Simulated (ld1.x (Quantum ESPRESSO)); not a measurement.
# Building the ultrasoft potential for Rh (LDA (PZ), scalar-relativistic).

* Element: rhodium
* Generator: ld1.x (Quantum ESPRESSO) 7.5
* Type: ultrasoft
* Functional: LDA (PZ)
* Relativity: scalar-relativistic
* Frozen core: [Kr]
* Valence charge: 9
* Reference configuration: 4d8 5s1 5p0
* Partial waves: 5s (bound): rcut 1.80, rcutus 2.45 bohr; 5s channel at 1.1 Ry: rcut 1.80, rcutus 2.45 bohr; 5p (bound, empty): rcut 3.35, rcutus 4.15 bohr; 5p channel at 2.25 Ry: rcut 3.35, rcutus 4.15 bohr; 4d (bound): rcut 1.25, rcutus 1.55 bohr; 4d channel at 0.45 Ry: rcut 1.25, rcutus 1.55 bohr
* Local potential: all-electron potential smoothed inside 1.20 bohr (lloc = -1)
* Core correction: a·sin(br)/r model core, default radius (core density twice the valence density)
* Augmentation charge: built from norm-conserving waves at rcut, not smoothed further

**Question.** Does the generator finish with these settings?

**Answer.** Yes, a potential is produced and its reference levels are reproduced.

**Question.** What does a ghost test show?

**Answer.** Ghost state, extra bound levels that the all-electron valence spectrum of the same l lacks: s at -325.1 eV (p not tested). A true bound ghost makes a file unfit for plane-wave use.

**Question.** Is the overlap operator S = 1 + Σ q|β⟩⟨β| positive definite (Bessel basis up to 400 Ry)?

**Answer.** No: its lowest eigenvalue is -0.091, in the p channel, so the generalised eigenproblem breaks down once the basis is large enough.

**Question.** Tests: 4d8 5s0 5p0; 4d7 5s0 5p0; 4d6 5s0 5p0; 4d8.5 5s0.5 5p0; 4d5 5s0 5p0; 4d8 5s0 5p1; 4d7 5s2 5p0. Which has the largest error in its energy relative to the reference configuration, and how large is it?

**Answer.** 4d5 5s0 5p0, with -1025 meV (all-electron minus pseudo) on +107.44 eV.

Its overlap operator is not positive definite in a basis up to 400 Ry (lowest eigenvalue p -0.09), so the file is unfit for use: the generalised eigenproblem breaks down once the basis is large enough, and its test numbers describe a broken file.

Timing: the run behind this took 1.7 s of wall time on one thread (processor not recorded).
